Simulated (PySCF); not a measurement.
Bonds: Ga1-C2, Ga1-N3, Ga1-N9, N3-Ga4, Ga4-C5, Ga4-N6, N6-Ga7, Ga7-C8, Ga7-N9. C2 carries H10, H11, H12; N3 carries H13; C5 carries H14, H15, H16; N6 carries H17; C8 carries H18, H19, H20; N9 carries H21.

Geometry: PBE0-D3(BJ)/def2-SVP; GIAO shifts from PySCF 2.14.0 with density-fitted response routines, gas phase, non-relativistic, averaged over equivalent atoms.

At PBE/pcSseg-1 (pcSseg-2 on Ga) (351 basis functions):
```csv
atoms,δ (ppm)
Ga1/Ga4/Ga7,552.1
C2/C5/C8,-8.2
N3/N6/N9,100.1
H13/H17/H21,2.87
H10/H11/H12/H14/H15/H16/H18/H19/H20,0.04
```

References, each an isolated molecule treated in the same way: ⁷¹Ga (σref 1747.17) vs [Ga(H2O)6]3+; ¹³C (σref 180.03), ¹H (σref 31.20) against TMS; ¹⁵N (σref 265.06) against NH3.

**Question.** What do these become at PBE0/pcSseg-1 (pcSseg-2 on Ga)?

**Answer.** 
```
                              atoms  δ at PBE0/pcSseg-1 (pcSseg-2 on Ga)  change
                        Ga1/Ga4/Ga7                                549.4    -2.7
                           C2/C5/C8                                 -9.6    -1.4
                           N3/N6/N9                                 82.6   -17.5
                        H13/H17/H21                                 2.31   -0.56
H10/H11/H12/H14/H15/H16/H18/H19/H20                                -0.03   -0.07
```

Referencing at the same level of theory: [Ga(H2O)6]3+ for ⁷¹Ga (σ = 1817.03 ppm); ¹³C (σ = 184.41 ppm) and ¹H (σ = 31.27 ppm) vs TMS; ¹⁵N (σ = 265.67 ppm) vs NH3.

The largest change is at N3/N6/N9 (nitrogen bonded to 2 Ga, H). Cost: 351 basis functions.

Relativistic effects, spin–orbit coupling among them, are left out; they matter for Ga and for the light atoms bonded to it. Experimental scales use liquid or dissolved standards, which lie at an offset from isolated NH3 (liquid NH3: subtract about 20 ppm).

Wall time of the runs with 21 atoms in the input: PBE/pcSseg-1 Ga:pcSseg-2 NMR shielding, 47 s; PBE0/pcSseg-1 Ga:pcSseg-2 NMR shielding, 55 s. They ran on 2 threads of AMD EPYC 9R45. The times give a sense of scale, and aren't a controlled comparison. The hosts were shared, so the times are rough.
